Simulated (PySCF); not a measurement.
C2H10BN, charge +1, doublet, at a GFN2-xTB geometry (a state made from the parent by changing its charge; the spin is typed, not shown lowest); PySCF with B3LYP5/def2-SVP.

PySCF was given this input:
```python
from pyscf import gto, scf, dft

mol = gto.M(
    atom='''
B     1.273294    0.222891    0.815644
H     1.853108   -0.718091    1.212891
H     1.958738    0.845404    0.038841
H     1.217682    1.243844    1.457145
C    -0.025460   -1.086729   -0.870676
N    -0.140781   -0.157949    0.274805
C    -0.999203    0.988036   -0.080921
H    -1.012485   -1.406646   -1.204334
H     0.475390   -0.589709   -1.699311
H     0.550942   -1.965844   -0.591519
H    -0.619075   -0.673301    1.019560
H    -1.974575    0.646642   -0.426646
H    -0.534863    1.564735   -0.878750
H    -1.147885    1.636318    0.779849
''',
    basis='def2-svp',
    charge=1,
    spin=1,
    verbose=4,
)

mf = dft.UKS(mol)
mf.xc = 'b3lyp5'
mf.grids.atom_grid = (99, 590)
mf.grids.prune = None
mf.kernel()
```

It wrote (shortened):

```
PySCF version 2.14.0

[INPUT] verbose = 4
[INPUT] num. atoms = 14
[INPUT] num. electrons = 33
[INPUT] charge = 1
[INPUT] spin (= nelec alpha-beta = 2S) = 1
[INPUT] symmetry False subgroup None
[INPUT] Mole.unit = angstrom
[INPUT] Symbol           X                Y                Z      unit          X                Y                Z       unit  Magmom
[INPUT]  1 B      1.273294000000   0.222891000000   0.815644000000 AA    2.406176936052   0.421202945630   1.541343775145 Bohr   0.0
[INPUT]  2 H      1.853108000000  -0.718091000000   1.212891000000 AA    3.501866599241  -1.356995322515   2.292031808950 Bohr   0.0
[INPUT]  3 H      1.958738000000   0.845404000000   0.038841000000 AA    3.701478369778   1.597582024612   0.073398852404 Bohr   0.0
[INPUT]  4 H      1.217682000000   1.243844000000   1.457145000000 AA    2.301085486813   2.350524501684   2.753604973779 Bohr   0.0
[INPUT]  5 C     -0.025460000000  -1.086729000000  -0.870676000000 AA   -0.048112427131  -2.053620181622  -1.645339183232 Bohr   0.0
[INPUT]  6 N     -0.140781000000  -0.157949000000   0.274805000000 AA   -0.266037533542  -0.298480351649   0.519306187661 Bohr   0.0
[INPUT]  7 C     -0.999203000000   0.988036000000  -0.080921000000 AA   -1.888220012844   1.867117441211  -0.152918527726 Bohr   0.0
[INPUT]  8 H     -1.012485000000  -1.406646000000  -1.204334000000 AA   -1.913319355230  -2.658175694215  -2.275861422502 Bohr   0.0
[INPUT]  9 H      0.475390000000  -0.589709000000  -1.699311000000 AA    0.898356902357  -1.114388503191  -3.211232390461 Bohr   0.0
[INPUT] 10 H      0.550942000000  -1.965844000000  -0.591519000000 AA    1.041129490520  -3.714906763619  -1.117808907477 Bohr   0.0
[INPUT] 11 H     -0.619075000000  -0.673301000000   1.019560000000 AA   -1.169882200565  -1.272354489396   1.926689167562 Bohr   0.0
[INPUT] 12 H     -1.974575000000   0.646642000000  -0.426646000000 AA   -3.731405962413   1.221976280641  -0.806244092141 Bohr   0.0
[INPUT] 13 H     -0.534863000000   1.564735000000  -0.878750000000 AA   -1.010744584163   2.956920607521  -1.660596831962 Bohr   0.0
[INPUT] 14 H     -1.147885000000   1.636318000000   0.779849000000 AA   -2.169188272496   3.092192872696   1.473701028516 Bohr   0.0

nuclear repulsion = 136.832897285787
number of shells = 54
number of NR pGTOs = 166
number of NR cGTOs = 106
basis = def2-svp
ecp = {}

******** <class 'pyscf.dft.uks.UKS'> ********
method = UKS
initial guess = minao
damping factor = 0
level_shift factor = 0
DIIS = <class 'pyscf.scf.diis.CDIIS'>
diis_start_cycle = 1
diis_space = 8
diis_damp = 0
SCF conv_tol = 1e-09
SCF conv_tol_grad = None
SCF max_cycles = 50
direct_scf = True
direct_scf_tol = 1e-13
number electrons alpha = 17  beta = 16
XC library pyscf.dft.libxc version 7.1.2
    S. Lehtola, C. Steigemann, M. J. T. Oliveira, and M. A. L. Marques,  SoftwareX 7, 1–5 (2018)
XC functionals = b3lyp5
    P. A. M. Dirac,  Math. Proc. Cambridge Philos. Soc. 26, 376 (1930)
    F. Bloch,  Z. Phys. 57, 545 (1929)
    A. D. Becke,  Phys. Rev. A 38, 3098 (1988)
    C. Lee, W. Yang, and R. G. Parr,  Phys. Rev. B 37, 785 (1988)
    B. Miehlich, A. Savin, H. Stoll, and H. Preuss,  Chem. Phys. Lett. 157, 200 (1989)
    S. H. Vosko, L. Wilk, and M. Nusair,  Can. J. Phys. 58, 1200 (1980)
radial grids:
    Treutler-Ahlrichs [JCP 102, 346 (1995); DOI:10.1063/1.469408] (M4) radial grids

becke partition: Becke, JCP 88, 2547 (1988); DOI:10.1063/1.454033
pruning grids: None
grids dens level: 3
symmetrized grids: False
atomic radii adjust function: <function treutler_atomic_radii_adjust>
User specified grid scheme (99, 590)
small_rho_cutoff = 0
Set gradient conv threshold to 3.16228e-05
tot grids = 817744
init E= -161.675333192766

cycle= 1 E= -161.228175155625  delta_E= 0.447  |g|= 0.194  |ddm|= 2.36
cycle= 2 E= -161.232608618044  delta_E= -0.00443  |g|= 0.208  |ddm|= 0.421
cycle= 3 E= -161.250468834038  delta_E= -0.0179  |g|= 0.0436  |ddm|= 0.167
cycle= 4 E= -161.25126174336  delta_E= -0.000793  |g|= 0.0097  |ddm|= 0.04
cycle= 5 E= -161.251306108503  delta_E= -4.44e-05  |g|= 0.00463  |ddm|= 0.0128
cycle= 6 E= -161.251318402076  delta_E= -1.23e-05  |g|= 0.000732  |ddm|= 0.00489
cycle= 7 E= -161.251318950622  delta_E= -5.49e-07  |g|= 0.000279  |ddm|= 0.00139
cycle= 8 E= -161.25131903608  delta_E= -8.55e-08  |g|= 8.82e-05  |ddm|= 0.000503
cycle= 9 E= -161.251319051948  delta_E= -1.59e-08  |g|= 3.67e-05  |ddm|= 0.000226
cycle= 10 E= -161.251319055555  delta_E= -3.61e-09  |g|= 2e-05  |ddm|= 0.000108
cycle= 11 E= -161.251319056529  delta_E= -9.74e-10  |g|= 9.5e-06  |ddm|= 5.71e-05
Extra cycle  E= -161.251319056724  delta_E= -1.95e-10  |g|= 8.81e-06  |ddm|= 2.56e-05
converged SCF energy = -161.251319056724  <S^2> = 0.75378678  2S+1 = 2.0037832
```
